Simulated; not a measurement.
Species: Ac2+. Configuration: [Rn] 6d(3/2: 1, 5/2: 0) (not the ground configuration). Calculated with a radial shooting solver on a logarithmic mesh with Libxc functionals: Dirac Kohn-Sham, relativistic LDA (MacDonald-Vosko exchange, VWN5 correlation), spin-unpolarised, spherical densities, finite nucleus; Fermi nuclear charge, rms radius 5.6697 fm.

Unscreened Slater integrals over Kohn-Sham orbitals (cm^-1). Large and small components are both included. Empty in this configuration: 6d5/2.

integral,value
"F0(6d3/2,6d3/2)",68346
"F2(6d3/2,6d3/2)",36669
"F0(6d3/2,6p3/2)",78478
"F2(6d3/2,6p3/2)",38259
"G1(6d3/2,6p3/2)",43038
"G3(6d3/2,6p3/2)",26973
"F0(6d3/2,6p1/2)",80746
"G1(6d3/2,6p1/2)",34613
"F0(6d3/2,6s1/2)",82566
"G2(6d3/2,6s1/2)",20249
"F0(6d3/2,6d5/2)",67191
"F2(6d3/2,6d5/2)",36032
"G2(6d3/2,6d5/2)",35974
"G4(6d3/2,6d5/2)",24100
"F0(6p3/2,6p3/2)",97528
"F2(6p3/2,6p3/2)",53356
"F0(6p3/2,6p1/2)",102900
"G2(6p3/2,6p1/2)",53669
"F0(6p3/2,6s1/2)",107480
"G1(6p3/2,6s1/2)",64250
"F0(6p3/2,6d5/2)",76559
"F2(6p3/2,6d5/2)",36488
"G1(6p3/2,6d5/2)",39514
"G3(6p3/2,6d5/2)",24847
"F0(6p1/2,6p1/2)",109730
"F0(6p1/2,6s1/2)",115720
"G1(6p1/2,6s1/2)",79110
"F0(6p1/2,6d5/2)",78607
"G3(6p1/2,6d5/2)",19753
"F0(6s1/2,6s1/2)",123140
"F0(6s1/2,6d5/2)",80247
"G2(6s1/2,6d5/2)",17508
"F0(6d5/2,6d5/2)",66108
"F2(6d5/2,6d5/2)",35513
"F4(6d5/2,6d5/2)",23792

Time and hardware: the run behind this took 0.17 s of wall time on one thread (processor not recorded).
